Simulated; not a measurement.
Reaction (redistribution): `B[SiH2]N[SiH2]F` + `C[CH2][AlH][CH3]` → `F[SiH2]N[SiH3]` + `[BH2][Al]([CH3])[CH2]C`

Calculated with an electronic-structure code (gas phase, PBE0-D4/def2-TZVP geometries, no zero-point term in ΔE). CCSD(T)/CBS is the MP2 limit (def2-TZVPP, def2-QZVPP) plus CCSD(T) − MP2 in def2-TZVPP, frozen cores. This one scheme is used for every species. DFT in def2-TZVPP. B3LYP here is the variant with VWN-RPA as its local correlation; programs differ in this. Each species was taken in one conformer, which may not be the lowest.

```
             level  ΔE (kJ/mol)  difference from CCSD(T)/CBS
            PBE-D4          9.7                          8.2
         r2SCAN-D4          9.8                          8.3
           PBE0-D4          7.4                          5.9
          B3LYP-D4          3.7                          2.2
           ωB97X-V          6.6                          5.1
           ωB97M-V          8.7                          7.2
            B2PLYP         -0.3                         -1.8
               PBE          5.4                          3.9
            r2SCAN          9.0                          7.5
              PBE0          3.9                          2.4
             B3LYP         -3.5                         -5.0
     HF/def2-TZVPP        -18.3                        -19.8
    MP2/def2-TZVPP          3.8                          2.3
SCS-MP2/def2-TZVPP         -1.0                         -2.5
   CCSD/def2-TZVPP         -2.0                         -3.5
CCSD(T)/def2-TZVPP          1.4                         -0.1
     HF/def2-QZVPP        -18.8                        -20.3
    MP2/def2-QZVPP          3.7                          2.2
SCS-MP2/def2-QZVPP         -1.3                         -2.8
      HF/CBS(def2)        -18.8                        -20.3
     MP2/CBS(def2)          3.9                          2.4
    CCSD/CBS(def2)         -1.9                         -3.4
       CCSD(T)/CBS          1.5                            0
```

Largest T1 diagnostic among the species: 0.012.

In def2-TZVPP, CCSD(T) changes the Hartree–Fock value by +19.7 kJ/mol (the triples alone add +3.4 kJ/mol) and MP2 changes it by +22.1 kJ/mol. The D4 term adds +7.2 kJ/mol with B3LYP and +3.5 kJ/mol with PBE0; it sums over pairs of atoms, weighted by their polarisabilities, and B3LYP, whose exchange is more repulsive, gets the larger term.

CCSD(T)/CBS has its own doubt, a few kJ/mol and more with outer-core shells, so smaller differences from it don't rank the levels.

Wall-clock times of runs on species here (10 to 15 atoms): PBE-D4/def2-TZVPP single point (4 runs), 2 to 3.3 s each on 2 to 4 threads; r2SCAN-D4/def2-TZVPP single point (4 runs), 3 to 6 s each on 2 to 4 threads; wB97X-V/def2-TZVPP single point (4 runs), 5.5 to 10 s each on 2 to 4 threads; CCSD(T)/def2-QZVPP single point, 13 s on one NVIDIA H100 GPU, with 2 threads; PBE0-D4/def2-TZVP relaxation (4 runs), 10 to 66 s each on 2 to 4 threads, plus one NVIDIA H100 GPU for one of the runs; PBE0-D4/def2-TZVP vibrational analysis (3 runs), 46 s to 2.9 min each on 2 to 4 threads, plus one NVIDIA H100 GPU for one of the runs. They ran on various AMD EPYC, Arm Neoverse and Intel Xeon processors (where recorded). Some hosts and some GPUs were shared with other jobs. The program was a development build.
